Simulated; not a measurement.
Species: Rn III. Configuration: [Hg] 6p4. Method: scalar-relativistic Kohn-Sham, PBE, spin-polarised, spherical densities, finite nucleus; open shells are filled with parallel spins first (spin-orbit coupling, left out, can overturn this in heavy ions); Fermi nuclear charge, rms radius 5.6915 fm; computed with a radial shooting solver on a logarithmic mesh with Libxc functionals.

Radial electron density D(r) = 4 pi r^2 rho(r):

```
   r/bohr * D(r) (the largest magnitude, 164, reaches the edge; | marks zero)
 0.001289 |      *
 0.001513 |        *
 0.001775 |          *
 0.002083 |             *
 0.002445 |               *
 0.002869 |                   *
 0.003367 |                      *
 0.003951 |                          *
 0.004637 |                             *
 0.005398 |                                 *
 0.006334 |                                    *
 0.007433 |                                      *
 0.008723 |                                        *
  0.01024 |                                        *
  0.01201 |                                       *
   0.0141 |                                     *
  0.01654 |                                    *
  0.01941 |                                   *
   0.0226 |                                    *
  0.02652 |                                       *
  0.03112 |                                             *
  0.03652 |                                                  *
  0.04286 |                                                      *
   0.0503 |                                                      *
  0.05903 |                                                  *
  0.06927 |                                             *
  0.08129 |                                           *
  0.09463 |                                            *
    0.111 |                                                 *
   0.1303 |                                                    *
   0.1529 |                                                *
   0.1795 |                                       *
   0.2106 |                               *
   0.2471 |                              *
     0.29 |                                  *
   0.3403 |                                   *
   0.3962 |                              *
    0.465 |                      *
   0.5456 |              *
   0.6403 |           *
   0.7514 |         *
   0.8818 |        *
    1.035 |      *
    1.214 |    *
    1.425 |  *
    1.659 | *
    1.947 | *
    2.285 |*
    2.681 |*
    3.146 *
    3.692 *
    4.333 *
    5.085 *
    5.967 *
    6.946 *
```

D(r) has 4 maxima, at r = 0.00976, 0.0464, 0.129, 0.327 bohr, and minima at 0.0193, 0.0826, 0.232 bohr, inside which lie 1.87, 10.94, 30.04 electrons.

Time and hardware: the run behind this took 0.34 s (wall time) on one thread (processor not recorded).
